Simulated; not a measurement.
All-electron atom: Pa86+ in [He] 2s2 2p1. Method: scalar-relativistic Kohn-Sham, BLYP, spin-polarised, spherical densities, finite nucleus; open shells are filled with parallel spins first (spin-orbit coupling, left out, can overturn this in heavy ions); Fermi nuclear charge, rms radius 5.6995 fm; computed with a radial shooting solver on a logarithmic mesh with Libxc functionals.

Local quantities along the radius. ELF = 1/(1 + alpha^2) is the electron localisation function; alpha = (tau - tau_W)/tau_unif compares the Pauli kinetic energy density with that of the uniform gas (summed over spins); r v_xc is r times the local exchange-correlation potential of spin up (hartree bohr); s = |grad rho|/(2 (3 pi^2)^(1/3) rho^(4/3)) is the reduced gradient; 4 pi r^2 rho is in e/bohr. tau is taken from the large components.

r (bohr),ELF,alpha,r v_xc,s,4 pi r^2 rho
0.0007593,1.000,0.003125,-0.1458,1.082,13.99
0.0009349,1.000,0.003410,-0.1593,0.9713,18.53
0.00116,1.000,0.003797,-0.1762,0.8774,24.58
0.001429,1.000,0.004296,-0.1957,0.8048,31.96
0.001773,1.000,0.005005,-0.2196,0.7461,41.44
0.002183,1.000,0.005967,-0.2461,0.7043,52.42
0.002709,1.000,0.007423,-0.2773,0.6750,65.65
0.003336,1.000,0.009547,-0.3104,0.6602,79.70
0.00414,1.000,0.01306,-0.3471,0.6589,94.65
0.005097,1.000,0.01876,-0.3835,0.6725,107.9
0.006275,0.999,0.02895,-0.4189,0.7028,117.8
0.007788,0.998,0.04969,-0.4517,0.7556,122.3
0.009589,0.992,0.09251,-0.4764,0.8315,118.7
0.0119,0.962,0.1980,-0.4914,0.9395,106.5
0.01465,0.828,0.4555,-0.4947,1.061,88.35
0.01819,0.450,1.105,-0.4901,1.141,68.16
0.02239,0.185,2.095,-0.4861,1.022,53.82
0.02779,0.166,2.243,-0.5091,0.6668,48.90
0.03421,0.383,1.271,-0.5905,0.4556,52.59
0.04246,0.752,0.5748,-0.6683,0.5157,57.39
0.05228,0.898,0.3378,-0.6934,0.7317,54.26
0.06489,0.924,0.2868,-0.6599,1.099,40.36
0.07989,0.894,0.3447,-0.5745,1.702,22.74
0.09915,0.751,0.5751,-0.4578,2.917,8.730
0.1221,0.372,1.300,-0.3551,5.509,2.281
0.1515,0.048,4.460,-0.2880,12.52,0.3335
0.1865,0.002,22.59,-0.6381,33.43,0.02829
0.2315,0.000,205.8,-5.143,118.0,0.001022

On this mesh the ELF has minima near r = 0.025 bohr, which separate the shells, and maxima near 0.065 (0.92).

Time and hardware: the calculation behind this needed 0.08 s (wall time) on one thread of Intel Xeon Platinum 8375C. The host was shared with other jobs, which can slow a run.
